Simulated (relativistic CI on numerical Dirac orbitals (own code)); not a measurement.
**Radial parameters of Lr LV**

Computed by Dirac-Coulomb-Breit CI, separate exchange-only KLI orbitals for each configuration, model QED (radiative potential, 1s self-energy scaled to tabulated hydrogen-like ionisation energies), unscaled Slater integrals (own radial code, finite nucleus).

Slater integrals F^k, G^k are unscaled and averaged over j, outside the closed core [Ar] 3d10; ζ comes from projecting the Hamiltonian with its Breit term on Σ l·s of the shell.

- 4s2.4p6.4d10.4f3: F^2(4f,4f) = 421630, F^4(4f,4f) = 277070, F^6(4f,4f) = 203380, ζ(4f) = 65067 cm⁻¹; <r>(4f) = 0.2534, <r^2>(4f) = 0.07276 (bohr units).
- 4s2.4p6.4d9.4f4: ζ(4d) = 301720, F^2(4f,4f) = 421060, F^4(4f,4f) = 276680, F^6(4f,4f) = 203080, F^2(4d,4f) = 365990, F^4(4d,4f) = 237140, G^1(4d,4f) = 361330, G^3(4d,4f) = 253120, G^5(4d,4f) = 187180, ζ(4f) = 64680 cm⁻¹; <r>(4d) = 0.275, <r^2>(4d) = 0.08666, <r>(4f) = 0.2537, <r^2>(4f) = 0.07293 (bohr units).
- 4s2.4p5.4d10.4f4: ζ(4p) = 2.7414e+06, F^2(4f,4f) = 421060, F^4(4f,4f) = 276670, F^6(4f,4f) = 203080, F^2(4p,4f) = 373670, G^2(4p,4f) = 290810, G^4(4p,4f) = 214660, ζ(4f) = 64519 cm⁻¹; <r>(4p) = 0.2707, <r^2>(4p) = 0.08351, <r>(4f) = 0.2537, <r^2>(4f) = 0.07293 (bohr units).

Averages of the first 10 configurations, taken without configuration mixing, which lowers the lowest level and can move excited configurations by several eV; other configurations of the list can lie among them:

```csv
Configuration,Parity,States,Average energy above the lowest level (eV)
4s2.4p6.4d10.4f3,odd,364,59.1
4s2.4p6.4d9.4f4,even,10010,481.2
4s2.4p5.4d10.4f4,odd,6006,1027.2
4s2.4p6.4d10.4f2.5s,even,182,643.4
4s2.4p6.4d10.4f2.5p,odd,546,876.1
4s2.4p6.4d10.4f.5s2,odd,14,1246.2
4s.4p6.4d10.4f4,even,2002,1575.4
4s2.4p6.4d9.4f3.5s,odd,7280,1060.7
4s2.4p6.4d10.4f.5s.5p,even,168,1474.3
4s2.4p6.4d10.4f2.5d,even,910,1111.8
```

The run behind this took 2.3 s (wall time) on one thread (processor not recorded).
